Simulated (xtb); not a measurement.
xtb input:

```bash
xtb mol.xyz --gfn 2 --sp --chrg 1 --uhf 1
```
mol.xyz:
```
2

Mg    -0.00000000    -0.00000000    -0.69576168
O      0.00000000     0.00000000     1.04364252
```

Task: Predict the final energy.

Result: -3.92090 Eh (GFN2-xTB).
